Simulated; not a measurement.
Reaction: CHNO (SMILES O=C=N) → CHNO (parent SMILES N=C=O, triplet)
Each species at its own B3LYP-D3(BJ)/def2-TZVP minimum.

Total energies in hartree. UHF or UKS for unpaired electrons; spin-orbit terms are left out. Cores are frozen in correlated methods. No relativity. The UHF reference of CHNO (parent SMILES N=C=O, triplet) is spin-contaminated (<S^2> up to 0.06 over the pure value in the sets run). The spin of CHNO (parent SMILES N=C=O, triplet) was assumed, and the state is the lowest solution found for it.

| species | HF/cc-pVTZ | CCSD(T)/cc-pVTZ | HF/cc-pVQZ | CCSD(T)/cc-pVQZ | CCSDT(Q)/cc-pVTZ |
|---|---|---|---|---|---|
| 1: CHNO (isocyanic acid, SMILES N=C=O) | -167.82934 | -168.43244 | -167.84220 | -168.48394 | -168.43434 |
| 2: CHNO (parent SMILES N=C=O, triplet) | -167.72681 | -168.29531 | -167.73937 | -168.34469 | -168.29814 |

**Question.** Work out the adiabatic triplet-singlet gap (0 K, harmonic B3LYP-D3(BJ) zero-point energies) in kcal/mol: take Hartree-Fock from cc-pVQZ, extrapolate the CCSD(T) correlation energy as X^-3 (X = 3, 4), and add CCSDT(Q) - CCSD(T) in cc-pVTZ. The further terms named in the bracket sum to -0.00307 hartree. 1 hartree = 627.51 kcal/mol.

**Answer.** 
Species 1: correlation (64·(-0.64174) - 27·(-0.60310))/37 = -0.66994; step -0.00190; E1 = -167.84220 + (-0.66994) + (-0.00190) = -168.51404
Species 2: correlation (64·(-0.60532) - 27·(-0.56850))/37 = -0.63219; step -0.00283; E2 = -167.73937 + (-0.63219) + (-0.00283) = -168.37439
-1·E1 +1·E2 -0.00307 = 0.13658 hartree = 85.7 kcal/mol.
